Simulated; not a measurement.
A set of 12 reactions (ligand exchange), with CCSD(T)/CBS values in kJ/mol:

```csv
reaction,ΔE
`[NH2][AlH][SiH](F)[SiH3]` + H₂Se → `[NH2][AlH][SeH]` + `F[SiH2][SiH3]`,-122.2
`[CH3][AlH][NH][AlH2]` + `FCS` → `[CH3][AlH][S]CF` + `[NH2][AlH2]`,-17.0
`[CH3][Cd][CH3]` + HCl → `[CH3][Cd][Cl]` + CH₄,-165.0
`[SiH3]O[Si]O[SiH3]` + `N#CO` → `N#CO[SiH3]` + `O[Si]O[SiH3]`,3.0
`[CH3][Cd][CH3]` + NH₃ → `[CH3][Cd][NH2]` + CH₄,-19.7
`[SiH3][Sb]([Cl])[Cl]` + `CCO` → `CC[O][Sb]([SiH3])[Cl]` + HCl,50.1
`CBSCN` + H₂Te → `CB[TeH]` + `NCS`,35.5
`[GeH3][C]#[C][GeH3]` + `BN` → `B[NH][GeH3]` + `C#[C][GeH3]`,19.2
`[CH3][GaH][SH]` + `N=C[SiH3]` → `[CH3][GaH]/[N]=C\[SiH3]` + H₂S,71.2
`C[BH][Ga]([CH3])[F]` + NH₃ → `CBN` + `[CH3][GaH][F]`,-150.0
`[CH3][AlH][NH][AlH2]` + `O[SiH3]` → `[CH3][AlH][O][SiH3]` + `[NH2][AlH2]`,-67.0
`[CH3][SnH]([F])[SiH2]F` + HBr → `[CH3][SnH]([F])[Br]` + `F[SiH3]`,-103.8
```

Isolated molecules relaxed with PBE0-D4/def2-TZVP; ΔE leaves out vibrations. CCSD(T)/CBS adds triple-zeta CCSD(T) − MP2 to the extrapolated MP2 energy (def2 sets, frozen cores). This one scheme is used for every species. Functionals use def2-TZVPP. B3LYP here is the variant with VWN-RPA as its local correlation; programs differ in this. def2 core potentials past Kr. For Br, Cd, Ga, Ge, Sb, Se, Sn, Te outer-core shells are correlated without core-valence functions, which leaves a few kJ/mol of doubt a bond. Scalar relativity is left out up to krypton. Each species was taken in one conformer, which may not be the lowest.

Problem. Give the mean, mean absolute and largest difference (level minus CCSD(T)/CBS, kJ/mol) for: PBE-D4, r2SCAN-D4, ωB97X-V, ωB97M-V, B2PLYP, r2SCAN, PBE0, B3LYP, HF/def2-TZVPP, MP2/def2-TZVPP, SCS-MP2/def2-TZVPP, CCSD/def2-TZVPP, SCS-MP2/def2-QZVPP, CCSD/CBS(def2). (Estimate.)

Solution. The calculation gave: 
```csv
level,mean,mean absolute,largest
PBE-D4,5.0,6.8,20.2
r2SCAN-D4,1.0,3.9,11.5
ωB97X-V,0.6,3.0,8.3
ωB97M-V,1.0,2.9,-9.6
B2PLYP,-0.5,3.0,-9.8
r2SCAN,1.0,3.9,10.8
PBE0,3.7,5.7,14.8
B3LYP,0.6,4.8,11.1
HF/def2-TZVPP,-5.3,11.9,-35.5
MP2/def2-TZVPP,-0.4,4.1,11.2
SCS-MP2/def2-TZVPP,-1.0,3.5,-8.1
CCSD/def2-TZVPP,1.0,2.4,-4.8
SCS-MP2/def2-QZVPP,-2.0,2.7,-8.0
CCSD/CBS(def2),-0.5,1.7,-4.7
```

The largest T1 diagnostic in the set is 0.015, for `[CH3][GaH]/[N]=C\[SiH3]` (customary mark 0.02).

CCSD(T)/CBS is a level of theory with its own doubt, and the functionals carry their triple-zeta basis error, so these figures describe this set and don't rank the functionals.

Wall-clock times of runs on species here (2 to 14 atoms): PBE-D4/def2-TZVPP single point (42 runs), 0.2 to 7 s each on 2 to 4 threads, plus one NVIDIA H100 GPU for 2 of the runs; B97M-V/def2-TZVPP single point (36 runs), 0.55 to 18 s each on 2 to 4 threads, plus one NVIDIA H100 GPU for one of the runs; MP2/def2-QZVPP single point (29 runs), 3.1 to 47 s each on 2 to 4 threads, plus one NVIDIA H100 GPU for 3 of the runs; PBE0-D4/def2-TZVP vibrational analysis (36 runs), 1.5 s to 7 min each on 2 to 4 threads, plus one NVIDIA H100 GPU for one of the runs. They ran on various AMD EPYC, Arm Neoverse and Intel Xeon processors (where recorded). Some hosts and some GPUs were shared, so the times are rough. The program was a development build.
